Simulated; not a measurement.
Bh7+, 100 electrons, occupied as [Rn] 5f14 (the NIST ground configuration). All-electron calculation, scalar-relativistic Kohn-Sham, PBE, spin-polarised, spherical densities, finite nucleus; Fermi nuclear charge, rms radius 5.97 fm (estimated from 0.836 A^(1/3) + 0.57 fm). Program: a radial shooting solver on a logarithmic mesh with Libxc functionals.

Normalised radial functions P(r) = r R(r), r in bohr:

```
   r/bohr * 5d, o 6p, + 5f (the largest magnitude, 1.39, reaches the edge; | marks zero, & curves that meet)
0.0005426                             &
0.0007237                             &
0.0009653                             &
 0.001287                             &
 0.001703                             &
 0.002272                             &
  0.00303                             &
 0.004042                             &o
  0.00539                             &o
  0.00719                             & o
 0.009589                             & o
  0.01279                             +* o
  0.01692                             + * o
  0.02257                             +  *o
   0.0301                             +   o*
  0.04015                             |+o     *
  0.05355                            o| +        *
  0.07142                        o    |   +       *
  0.09526                       o     |      + *
   0.1271                           o *          +
   0.1681                  *          |    o       +
   0.2242            *                |       o   +
   0.2991                      *      |o  +
   0.3989                    &        |           *
    0.532         +         o         |                          *
   0.7096     +                       |  o                      *
   0.9464          +                  |              * o
    1.262                 +           |    *              o
     1.67                        +    |*            o
    2.228                           + *    o
    2.971                             &o
    3.963                             &
```

5d: eigenvalue -292.70 eV, 2 radial nodes at r = 0.127, 0.336 bohr, <r> = 0.649 bohr, 90 % of the charge inside 0.937 bohr. 6p: eigenvalue -127.31 eV, 4 radial nodes at r = 0.0484, 0.137, 0.308, 0.669 bohr, <r> = 1.27 bohr, 90 % of the charge inside 1.80 bohr. 5f: eigenvalue -122.78 eV, 1 radial node at r = 0.326 bohr, <r> = 0.817 bohr, 90 % of the charge inside 1.25 bohr.

The run behind this took 0.35 s of wall time on one thread (processor not recorded).
